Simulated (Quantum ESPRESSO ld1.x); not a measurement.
Values are calculated unless marked as measured or tabulated.
Task: The aim is the nobelium ion No3+ in [Rn] 5f13. This ld1.x (Quantum ESPRESSO 7.5) run was made with `OMP_NUM_THREADS=1 ld1.x < ld1.in > ld1.out`. Can the result be used? Name any fault.

```
 &input
    zed=102.0,
    iswitch=1,
    rel=0,
    dft='PW',
    config='[Rn] 5f',
    prefix='ld1',
    max_out_wfc=37,
    file_charge='ld1.rho',
 /
```

Output (excerpt):

```
     Program LD1 v.7.5 starts

 %%%%%%%%%%%%%%%%%%%%%%%%%%%%%%%%%%%%%%%%%%%%%%%%%%%%%%%%%%%%%%%%%%%%%%%%%%%%%%
     Error in routine el_config (16):
     no occupancy field?
 %%%%%%%%%%%%%%%%%%%%%%%%%%%%%%%%%%%%%%%%%%%%%%%%%%%%%%%%%%%%%%%%%%%%%%%%%%%%%%

     stopping ...
```

Result: No (refused). The line at issue: config='[Rn] 5f'. The program stops in el_config with "no occupancy field?": each term needs its occupation. The sound input gives -32781.2583 hartree.
